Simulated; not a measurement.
Fm, configuration [Rn] 5f11.5 6d0.5 7s2 (fractional occupations, a model configuration).

Method: scalar-relativistic Kohn-Sham, PBEsol, spin-polarised, spherical densities, point nucleus; open shells are filled with parallel spins first (spin-orbit coupling, left out, can overturn this in heavy ions); computed with a radial shooting solver on a logarithmic mesh with Libxc functionals.

Energy parts (eV):
| part | energy |
|---|---|
| total | -944929.48 |
| kinetic | 1161229.88 |
| electron-nucleus | -2438514.91 |
| Hartree | 347126.80 |
| exchange-correlation | -14771.25 |

Orbitals (lengths in bohr, moments of r in powers of bohr; <r^-3> diverges for s and p1/2):
| orbital | occ. | eigenvalue (eV) | <r^-3> |
|---|---|---|---|
| 1s up | 1 | -142951.7 | - |
| 1s down | 1 | -142951.7 | - |
| 2s up | 1 | -27623.28 | - |
| 2s down | 1 | -27623.26 | - |
| 2p up | 3 | -22143.52 | 68410 |
| 2p down | 3 | -22143.50 | 68410 |
| 3s up | 1 | -7155.435 | - |
| 3s down | 1 | -7155.080 | - |
| 3p up | 3 | -5665.251 | 17160 |
| 3p down | 3 | -5664.873 | 17160 |
| 3d up | 5 | -4548.865 | 1750 |
| 3d down | 5 | -4548.560 | 1750 |
| 4s up | 1 | -1909.101 | - |
| 4s down | 1 | -1908.858 | - |
| 4p up | 3 | -1424.832 | 4714 |
| 4p down | 3 | -1424.622 | 4714 |
| 4d up | 5 | -999.6480 | 445.3 |
| 4d down | 5 | -999.4134 | 445.3 |
| 4f up | 7 | -569.5664 | 102.7 |
| 4f down | 7 | -569.2128 | 102.7 |
| 5s up | 1 | -440.7435 | - |
| 5s down | 1 | -439.6767 | - |
| 5p up | 3 | -285.5638 | 1219 |
| 5p down | 3 | -284.2279 | 1223 |
| 5d up | 5 | -139.9832 | 96.71 |
| 5d down | 5 | -138.4611 | 96.99 |
| 5f up | 7 | -8.0643 | 11.66 |
| 5f down | 4.5 | -6.5980 | 11.54 |
| 6s up | 1 | -62.9522 | - |
| 6s down | 1 | -61.6062 | - |
| 6p up | 3 | -27.1341 | 182.1 |
| 6p down | 3 | -26.1267 | 178.7 |
| 6d up | 0.5 | -1.2811 | 3.573 |
| 6d down | 0 | -0.8666 | 3.144 |
| 7s up | 1 | -4.7041 | - |
| 7s down | 1 | -4.3515 | - |

The highest occupied level is 6d up at -1.281 eV. Summed over all electrons, <r^2> = 90.37 bohr^2, which gives a Langevin (diamagnetic) susceptibility term of -71.6 x 10^-6 cm^3/mol. Spin moment in Bohr magnetons: 3. The density falls to 0.001 e/bohr^3 at r = 5.06 bohr.

Run time: the calculation behind this took 0.54 s of wall time on one thread (processor not recorded).
